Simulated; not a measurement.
Results of a calculation; reference values are marked as such.
All-electron atom: the hassium ion Hs2+ in [Rn] 5f14 6d5 7s1 (the NIST ground configuration). Level of theory: Dirac Kohn-Sham, PBE, spin-unpolarised, spherical densities, finite nucleus; open shells are shared between the two j in proportion to 2j + 1; Fermi nuclear charge, rms radius 5.97 fm (estimated from 0.836 A^(1/3) + 0.57 fm) (a radial shooting solver on a logarithmic mesh with Libxc functionals).

Spin-orbit splittings of the eigenvalues, e(l+1/2) - e(l-1/2), with zeta = 2 splitting/(2l+1) and mean radii in bohr:

[
 {"shell": "2p", "occ.": "6", "splitting (eV)": "8832", "zeta (eV)": "5888", "<r> j=l-1/2": "0.03386", "<r> j=l+1/2": "0.04655"},
 {"shell": "3p", "occ.": "6", "splitting (eV)": "2117", "zeta (eV)": "1411", "<r> j=l-1/2": "0.1056", "<r> j=l+1/2": "0.1282"},
 {"shell": "3d", "occ.": "10", "splitting (eV)": "378.3", "zeta (eV)": "151.3", "<r> j=l-1/2": "0.1095", "<r> j=l+1/2": "0.1158"},
 {"shell": "4p", "occ.": "6", "splitting (eV)": "594.1", "zeta (eV)": "396.0", "<r> j=l-1/2": "0.2404", "<r> j=l+1/2": "0.2822"},
 {"shell": "4d", "occ.": "10", "splitting (eV)": "99.62", "zeta (eV)": "39.85", "<r> j=l-1/2": "0.2741", "<r> j=l+1/2": "0.2855"},
 {"shell": "4f", "occ.": "14", "splitting (eV)": "28.84", "zeta (eV)": "8.240", "<r> j=l-1/2": "0.2655", "<r> j=l+1/2": "0.2708"},
 {"shell": "5p", "occ.": "6", "splitting (eV)": "164.6", "zeta (eV)": "109.7", "<r> j=l-1/2": "0.4981", "<r> j=l+1/2": "0.5824"},
 {"shell": "5d", "occ.": "10", "splitting (eV)": "23.75", "zeta (eV)": "9.501", "<r> j=l-1/2": "0.6225", "<r> j=l+1/2": "0.6490"},
 {"shell": "5f", "occ.": "14", "splitting (eV)": "4.494", "zeta (eV)": "1.284", "<r> j=l-1/2": "0.7926", "<r> j=l+1/2": "0.8131"},
 {"shell": "6p", "occ.": "6", "splitting (eV)": "30.65", "zeta (eV)": "20.43", "<r> j=l-1/2": "1.111", "<r> j=l+1/2": "1.355"},
 {"shell": "6d", "occ.": "5", "splitting (eV)": "2.270", "zeta (eV)": "0.9080", "<r> j=l-1/2": "1.826", "<r> j=l+1/2": "1.943"}
]

Run time: the calculation behind this needed 0.15 s on one thread (processor not recorded).
